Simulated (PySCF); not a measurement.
Here is a job for PySCF.
```python
from pyscf import gto, scf, dft, solvent

mol = gto.M(
    atom='''
C    -0.01109338   -0.01005188    0.65819826
Cl    0.00076126    1.66832402   -0.05198398
Cl    1.44532711   -0.83228868   -0.06582593
Cl   -1.44217306   -0.83248762   -0.11449536
''',
    basis='6-31g*',
    charge=-1,
    verbose=4,
)

mf = dft.RKS(mol)
mf.xc = 'b3lyp'
mf = mf.PCM()
mf.with_solvent.method = 'C-PCM'
mf.with_solvent.eps = 1.8819
mf.kernel()
mf.analyze()
```

**Question.** Estimate the HOMO-LUMO gap that B3LYP/6-31G*, C-PCM(n-hexane) in PySCF returns for this input.

**Answer.** 4.72 eV

**Question.** Give the nuclear repulsion energy at the level B3LYP/6-31G*, C-PCM(n-hexane).

**Answer.** 247.7184 Eh

**Question.** Estimate the HOMO energy that B3LYP/6-31G*, C-PCM(n-hexane) returns for this input.

**Answer.** -2.07 eV

**Question.** Give the total energy at the level B3LYP/6-31G*, C-PCM(n-hexane).

**Answer.** -1418.7097 Eh
